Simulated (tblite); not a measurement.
Run record: nudged-elastic-band run, `FC[C@H]1C[SiH2]N[SiH2]1`.

Computed with GFN2-xTB (tblite), gas phase: nudged elastic band of 9 images (0 to 8), spring 0.2 eV/Å², climbing image at the end, force threshold 0.05 eV/Å. The top image wasn't refined or checked by frequencies; at this threshold it can lie a kcal/mol or more above the true saddle point of the method. The input is one job of a driver script: a line of settings, then coordinates in Å. «atoms» counts from 0 and names the dihedral (F1–C2–C3–Si7 when counted from 1); «turn» is the rotation in degrees that makes the guess of the end point.

Command:
```bash
OMP_NUM_THREADS=1 python probes_run.py task.json out
```

Input:
```
{"job": {"kind": "neb", "xc": "GFN2-xTB", "basis": "xTB", "atoms": [0, 1, 2, 6], "turn": 120}, "charge": 0, "multiplicity": 1}
F      2.724548     1.242412    -0.567244
C      2.124951     0.020470    -0.346119
C      0.622524     0.121909    -0.527945
C     -0.053502    -1.223360    -0.248002
Si    -1.907486    -0.917504     0.049478
N     -1.733598     0.689867     0.675143
Si    -0.185169     1.463499     0.566973
H      2.384992    -0.268619     0.677867
H      2.586594    -0.680886    -1.052049
H      0.437836     0.386975    -1.573832
H      0.383820    -1.656521     0.654112
H      0.142674    -1.929642    -1.055918
H     -2.697473    -0.935121    -1.187946
H     -2.491100    -1.809016     1.055411
H     -2.513860     1.172104     1.083888
H      0.452701     1.573414     1.883279
H     -0.285452     2.762050    -0.097006
```

Question: What does the run print?

Answer: 
```
image   E - E0 / eV
  0       0.0000
  1       0.0116
  2       0.0416
  3       0.0793
  4       0.1062
  5       0.1067
  6       0.0788
  7       0.0387
  8       0.0132
```

Question: Read off the barriers.

Answer: The highest image is 5: 0.107 eV (2.46 kcal/mol) above the start and 0.093 eV (2.16 kcal/mol) above the end. The band met its force threshold.

Question: Which dihedral does each image have?

Answer: 0: -56°, 1: -44°, 2: -30°, 3: -17°, 4: -3°, 5: 11°, 6: 25°, 7: 39°, 8: 54°.

Question: Give the geometry of the highest image and of the end point.

Answer: 
Image 5:
```
atom  x, y, z in Å
F1      2.594    0.832    0.615
C2      2.141    0.004   -0.394
C3      0.627    0.079   -0.561
C4     -0.056   -1.232   -0.152
Si5    -1.905   -0.911    0.142
N6     -1.732    0.742    0.624
Si7    -0.192    1.511    0.415
H8      2.469   -1.004   -0.115
H9      2.681    0.320   -1.292
H10     0.419    0.243   -1.623
H11     0.387   -1.581    0.782
H12     0.136   -2.006   -0.897
H13    -2.709   -1.017   -1.081
H14    -2.453   -1.720    1.234
H15    -2.507    1.254    1.003
H16     0.425    1.790    1.708
H17    -0.331    2.709   -0.420
```

Image 8:
```
atom  x, y, z in Å
F1      2.484    0.045    0.921
C2      2.127    0.017   -0.410
C3      0.620    0.062   -0.570
C4     -0.038   -1.233   -0.078
Si5    -1.889   -0.913    0.210
N6     -1.746    0.786    0.533
Si7    -0.201    1.538    0.327
H8      2.562   -0.902   -0.821
H9      2.604    0.888   -0.872
H10     0.430    0.162   -1.643
H11     0.426   -1.516    0.868
H12     0.152   -2.050   -0.776
H13    -2.706   -1.148   -0.988
H14    -2.440   -1.624    1.366
H15    -2.530    1.314    0.872
H16     0.430    1.877    1.602
H17    -0.292    2.709   -0.553
```

The run took 14 s wall, 9.6 s CPU on AMD EPYC, one thread, no GPU (shared host), and the process peaked at 0.19 GiB of memory.
